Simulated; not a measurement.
Values are calculated unless marked as measured or tabulated.
Cf54+, configuration [Kr] 4d8. Level of theory: scalar-relativistic Kohn-Sham, SCAN, spin-polarised, spherical densities, finite nucleus; open shells are filled with parallel spins first (spin-orbit coupling, left out, can overturn this in heavy ions); meta-GGA in the generalised Kohn-Sham scheme; Fermi nuclear charge, rms radius 5.84 fm (estimated from 0.836 A^(1/3) + 0.57 fm) (a radial shooting solver on a logarithmic mesh with Libxc functionals).

Radial electron density D(r) = 4 pi r^2 rho(r):

```
   r/bohr * D(r) (the largest magnitude, 196, reaches the edge; | marks zero)
0.0008225 |      *
 0.001046 |        *
 0.001329 |           *
  0.00169 |               *
 0.002131 |                   *
 0.002709 |                        *
 0.003444 |                             *
 0.004378 |                                  *
 0.005521 |                                      *
 0.007019 |                                        *
 0.008923 |                                       *
  0.01134 |                                     *
  0.01431 |                                   *
  0.01819 |                                   *
  0.02312 |                                         *
  0.02939 |                                                 *
  0.03706 |                                                      *
  0.04712 |                                                   *
   0.0599 |                                            *
  0.07614 |                                           *
  0.09603 |                                                 *
   0.1221 |                                               *
   0.1552 |                               *
   0.1973 |                    *
   0.2488 |                      *
   0.3163 |                   *
   0.4021 |       *
   0.5111 |*
   0.6446 *
   0.8195 *
```

D(r) has 4 maxima, at r = 0.00754, 0.0386, 0.106, 0.263 bohr, and minima at 0.0156, 0.0686, 0.205 bohr, inside which lie 1.83, 10.81, 29.12 electrons.

Time and hardware: the calculation behind this took 0.18 s of wall time on one thread (processor not recorded).
